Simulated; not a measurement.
`N[C]1(F)[SiH2][GeH2]1`. The species carries charge 0 and has multiplicity 1.

```xyz
11

N     0.8458   -0.2773   -1.3492
C     0.4220    0.4253   -0.2193
F     1.0934    1.6313    0.0202
Si   -1.4619    0.3928    0.0837
Ge    0.0775   -0.7721    1.3720
H     0.6554    0.1901   -2.2264
H     1.8052   -0.5948   -1.3121
H    -2.0230    1.6213    0.6952
H    -2.3213   -0.1848   -0.9783
H     0.4470   -0.1922    2.7392
H     0.4598   -2.2396    1.1751
```

What are the harmonic wavenumbers in cm⁻¹ at PBE0-D4/def2-TZVP (finite differences of forces, unscaled)? (Estimate.)

The program gave: 149, 178, 253, 314, 338, 400, 406, 461, 528, 566, 594, 615, 627, 677, 724, 823, 899, 1015, 1223, 1272, 1663, 2161, 2185, 2225, 2255, 3520, 3609.

Is this a minimum?

Yes, all 27 modes are real.

Give the ideal-gas thermochemistry at 298.15 K and 1 bar (rigid rotor, harmonic oscillator; point group C1, symmetry number 1).

Zero-point energy 177.5 kJ/mol; H(298) − E = 199.6 kJ/mol; entropy 352.5 J/(mol·K), of which translation 171.5, rotation 116.3, vibration 64.7; G(298) − E = 94.5 kJ/mol.

And at 400, 500, 600, 800 and 1000 K?


| T (K) | H − E (kJ/mol) | S (J/mol/K) | G − E (kJ/mol) |
| --- | --- | --- | --- |
| 400 | 213.6 | 392.6 | 56.5 |
| 500 | 229.3 | 427.6 | 15.5 |
| 600 | 246.4 | 458.8 | -28.9 |
| 800 | 284.0 | 512.8 | -126.2 |
| 1000 | 324.9 | 558.3 | -233.4 |

Wall-clock times of runs on this molecule (11 atoms): PBE0-D4/def2-TZVP relaxation, 33 s; PBE0-D4/def2-TZVP vibrational analysis, 3.7 min. They ran on 4 threads of Arm Neoverse V2 (where recorded). Some hosts were shared, and the program was a development build.
